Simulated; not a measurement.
## Nudged elastic band run: BGeH8NSi2

The input (input.yaml):

```yaml
crystal:
  periodic: [false, false, false]
  atoms:
    - { symbol: "N", position_ang: [1.311126, -0.039125, 2.160909] }
    - { symbol: Si, position_ang: [0.402462, -1.142426, 1.125491] }
    - { symbol: B, position_ang: [-0.722133, -0.309228, -0.311225] }
    - { symbol: Si, position_ang: [-0.770027, -0.682315, -2.16315] }
    - { symbol: Ge, position_ang: [-0.857441, 1.6267, -0.492973] }
    - { symbol: H, position_ang: [2.029972, 0.532644, 1.706286] }
    - { symbol: H, position_ang: [0.762366, 0.557897, 2.787548] }
    - { symbol: H, position_ang: [1.410135, -2.09365, 0.52437] }
    - { symbol: H, position_ang: [-0.490244, -1.934528, 2.051161] }
    - { symbol: H, position_ang: [0.122508, -1.672788, -2.870372] }
    - { symbol: H, position_ang: [-1.573968, 0.077368, -3.187318] }
    - { symbol: H, position_ang: [0.029736, 2.647293, 0.28424] }
    - { symbol: H, position_ang: [-1.633791, 2.397357, -1.600167] }
basis:
  gaussian: { orbitals: def2-SVP }
hamiltonian:
  xc: pbe
  dispersion: d4
neb:
  order_check: false
  images: 5
  f_tol: 0.05
  max_iterations: 60
  initial_path: idpp
  final_atoms:
    - { symbol: "N", position_ang: [1.18173245, 0.18125617, 2.02031104] }
    - { symbol: Si, position_ang: [0.30222068, -1.08573865, 1.1605198] }
    - { symbol: B, position_ang: [-0.68819954, -0.26788693, -0.36393768] }
    - { symbol: Si, position_ang: [-0.63614062, -0.67536504, -2.20336056] }
    - { symbol: Ge, position_ang: [-0.98602333, 1.65245278, -0.48314583] }
    - { symbol: H, position_ang: [1.90471261, 0.66901619, 1.48114891] }
    - { symbol: H, position_ang: [1.57410729, -0.07558001, 2.93209424] }
    - { symbol: H, position_ang: [1.15262824, -2.25570821, 0.68700397] }
    - { symbol: H, position_ang: [-0.65146495, -1.67062089, 2.17650868] }
    - { symbol: H, position_ang: [0.27306914, -1.68404058, -2.86136643] }
    - { symbol: H, position_ang: [-1.39492362, 0.07250605, -3.26912885] }
    - { symbol: H, position_ang: [-0.31176489, 2.73653438, 0.40807989] }
    - { symbol: H, position_ang: [-1.69925246, 2.36837374, -1.66992717] }
```

Run as:

```bash
$ dft run input.yaml --threads 2 --pin off --max-ram 3072MiB --backend cpu --events-out ev --progress --plain --runs-dir out
```

Output, in part (warnings, iteration lines, the closing report on the highest movable image, with atoms numbered from 0):

```
NEB end point (image 0): max|allowed force component| = 9.947e-3 eV/Å (the criterion of neb.relax_end_points is 1.000e-2)
NEB end point (image 6): max|allowed force component| = 8.409e-3 eV/Å (the criterion of neb.relax_end_points is 1.000e-2)
NEB iter   1: max|band force component| = 6.567e-1 eV/Å  barrier→ = 0.0421 eV  barrier← = 0.0825 eV  Δτ_max = 0.0852 Å  (222 SCF iters)
NEB iter   2: max|band force component| = 3.311e-1 eV/Å  barrier→ = 0.0188 eV  barrier← = 0.0592 eV  CI = image 3  Δτ_max = 0.0968 Å  (153 SCF iters)
NEB iter   3: max|band force component| = 2.236e-1 eV/Å  barrier→ = 0.0204 eV  barrier← = 0.0608 eV  CI = image 3  Δτ_max = 0.0394 Å  (156 SCF iters)
NEB iter   4: max|band force component| = 8.446e-2 eV/Å  barrier→ = 0.0189 eV  barrier← = 0.0593 eV  CI = image 3  Δτ_max = 0.0790 Å  (157 SCF iters)
NEB iter   5: max|band force component| = 9.249e-2 eV/Å  barrier→ = 0.0173 eV  barrier← = 0.0577 eV  CI = image 3  Δτ_max = 0.0142 Å  (153 SCF iters)
NEB iter   6: max|band force component| = 3.780e-2 eV/Å  barrier→ = 0.0171 eV  barrier← = 0.0575 eV  CI = image 3  Δτ_max = 0.0000 Å  (307 SCF iters)
Total energy: -74535.46856149 eV, -2739.1279476796 hartree
Atom 0 at     1.294521     0.049152     2.051046 Å, force    -0.010738    -0.030464    -0.024504 eV/Å
Atom 1 at     0.381926    -1.116923     1.121217 Å, force    -0.001148     0.004932    -0.003112 eV/Å
Atom 2 at    -0.707155    -0.305838    -0.349904 Å, force     0.003584     0.001652     0.005220 eV/Å
Atom 3 at    -0.721790    -0.695253    -2.197266 Å, force     0.001377    -0.001020    -0.000527 eV/Å
Atom 4 at    -0.908271     1.626472    -0.502554 Å, force    -0.002825    -0.003494    -0.001323 eV/Å
Atom 5 at     1.915908     0.739709     1.631631 Å, force     0.002945     0.014765     0.014710 eV/Å
Atom 6 at     1.090209     0.239848     3.030330 Å, force     0.008478     0.014629     0.006872 eV/Å
Atom 7 at     1.281103    -2.197713     0.553300 Å, force    -0.001695    -0.004709    -0.000196 eV/Å
Atom 8 at    -0.517611    -1.791266     2.129991 Å, force    -0.000862     0.002547     0.000404 eV/Å
Atom 9 at     0.182356    -1.685767    -2.889005 Å, force     0.000288     0.000664    -0.000029 eV/Å
Atom 10 at    -1.520254     0.050455    -3.235781 Å, force     0.000513     0.000285     0.000311 eV/Å
Atom 11 at    -0.088408     2.673314     0.311310 Å, force    -0.000075     0.001201     0.001699 eV/Å
Atom 12 at    -1.661833     2.379008    -1.639516 Å, force     0.000157    -0.000990     0.000475 eV/Å
Dipole moment:     0.004035     0.383224    -0.083275 e Å
```

It converged. A vibrational analysis at the climbing image gives one clearly imaginary mode, 295i cm⁻¹: a first-order saddle point.

Final band (atoms are numbered from 1 in the order of the input):

```csv
image,path coordinate (Å),energy (eV),height of N1 over the plane of its neighbours (Å)
0,0.00,0.000,0.30
1,0.24,0.002,0.29
2,0.48,0.008,0.24
3,0.72,0.017,0.08
4,1.04,-0.020,-0.22
5,1.36,-0.039,-0.31
6,1.68,-0.040,-0.31
```

Run time: 2.1 min on 2 threads of Arm Neoverse V1, with other jobs on the host, peak memory 0.2 GiB.
